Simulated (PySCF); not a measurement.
Members of one family of related compounds. Computed with TDDFT PBE0/def2-SVPD, vertical, gas phase, core orbitals frozen in the response in PySCF. Geometries: PBE0-D3(BJ)/def2-SVP; one conformer of each isolated species. Triplets are in the Tamm–Dancoff approximation.

Task: Rank by computed lowest singlet excitation energy, highest first.
A. `[SiH3]N([SiH3])[C@@H]1C[SiH2]N[SiH2]1`
B. `C/N=C/[C@@H]1C[SiH2]N[SiH2]1`
C. `CB(C)[C@H]1C[SiH2]N[SiH2]1`
D. `[SiH2]1[C@@H](C[SiH2]N1)C1CCC1`

Result: D (6.07 eV), C (5.74 eV), A (5.39 eV), B (5.11 eV).

```csv
SMILES,S1 (eV),T1 (eV),gap (eV),first f ≥ 0.01 (nm),HOMO (eV),S1 mainly
C1CC([C@@H]2C[SiH2]N[SiH2]2)C1,6.07,5.75,7.42,189,-7.18,H→L (97%)
CB(C)[C@H]1C[SiH2]N[SiH2]1,5.74,5.30,6.90,207,-7.22,H→L (78%)
[SiH3]N([SiH3])[C@@H]1C[SiH2]N[SiH2]1,5.39,5.12,6.59,195,-6.80,H→L (92%)
C/N=C/[C@@H]1C[SiH2]N[SiH2]1,5.11,4.30,6.99,197,-7.14,H→L (90%)
```

H and L stand for HOMO and LUMO.

- `C1CC([C@@H]2C[SiH2]N[SiH2]2)C1`: Löwdin shares by element: HOMO nitrogen 48%, silicon 22%, hydrogen 7% or more (atoms not listed hold the other 24%); LUMO silicon 40%, hydrogen 12% or more, nitrogen 9% (atoms not listed hold the other 38%).
- `CB(C)[C@H]1C[SiH2]N[SiH2]1`: Löwdin shares by element: HOMO nitrogen 46%, silicon 21%, hydrogen 8% or more (atoms not listed hold the other 26%); LUMO boron 34%, carbon 32% or more (atoms not listed hold the other 35%).
- `[SiH3]N([SiH3])[C@@H]1C[SiH2]N[SiH2]1`: Löwdin shares by element: HOMO nitrogen 45% or more, silicon 14% or more, carbon 9% or more (atoms not listed hold the other 31%); LUMO silicon 42% (atoms not listed hold the other 58%).
- `C/N=C/[C@@H]1C[SiH2]N[SiH2]1`: Löwdin shares by element: HOMO nitrogen 52% or more, carbon 26% or more (atoms not listed hold the other 23%); LUMO carbon 38% or more, nitrogen 32% or more, hydrogen 6% or more (atoms not listed hold the other 24%).


Cost: 4 timed runs behind this (TDDFT PBE0/def2-SVPD; inputs of 20 to 24 atoms) took 6.3 to 15 min of wall time each, on one thread of various Arm Neoverse and Intel Xeon processors. The hosts were shared, so the times are rough.
